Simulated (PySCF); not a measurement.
Geometry (Å), atoms numbered from 1 in this order:
```xyz
14

Cu   -0.0138   -0.0385    2.4714
C    -0.0199   -0.0710    4.3140
O    -0.0272   -0.0856    5.4435
C    -0.0058   -0.0077    0.5623
C    -1.1923   -0.1133   -0.1904
C    -1.1912   -0.0963   -1.5856
C     0.0106    0.0285   -2.2815
C     1.2042    0.1357   -1.5694
C     1.1887    0.1172   -0.1739
H    -2.1571   -0.2119    0.3187
H    -2.1337   -0.1802   -2.1346
H     0.0165    0.0421   -3.3747
H     2.1535    0.2338   -2.1046
H     2.1481    0.2037    0.3480
```

Geometry: PBE0-D3(BJ)/def2-SVP; GIAO shifts from PySCF, gas phase, non-relativistic, averaged over equivalent atoms.

At B3LYP/pcSseg-1 (pcSseg-2 on Cu) (234 basis functions, 49 s wall time on 1 thread of an Arm Neoverse V1, shared host):
```tsv
atoms	δ (ppm)
C2	172.8
C4	161.2
C5/C9	145.7
C7	133.4
C6/C8	132.7
O3	374.5
H10/H14	7.47
H12	7.12
H11/H13	7.04
```

References, each an isolated molecule treated in the same way: TMS for ¹³C (σref 179.24), ¹H (σref 31.38); ¹⁷O (σref 334.04) against H2O.

What do these become at PBE0/pcSseg-1 (pcSseg-2 on Cu)?

Answers


```csv
atoms,δ at PBE0/pcSseg-1 (pcSseg-2 on Cu),change
C2,174.9,+2.1
C4,158.5,-2.7
C5/C9,145.2,-0.5
C7,132.8,-0.6
C6/C8,132.2,-0.5
O3,375.1,+0.6
H10/H14,7.61,+0.14
H12,7.25,+0.13
H11/H13,7.18,+0.14
```

Scale: TMS for ¹³C (σref 184.41) and ¹H (σref 31.27); ¹⁷O (σref 334.56) vs H2O (reference shieldings calculated alike).

The largest change is at C4 (carbon bonded to 2 C, Cu). Cost: 234 basis functions, 61 s wall time on 1 thread of an Arm Neoverse V1, shared host. The order of the carbon signals is the same at both levels.

Unscaled 17O shifts of doubly bonded oxygen tend to come out too high, by tens of ppm or more. Experimental scales use liquid or dissolved standards, which lie at an offset from isolated H2O (liquid H2O: subtract about 36 ppm).
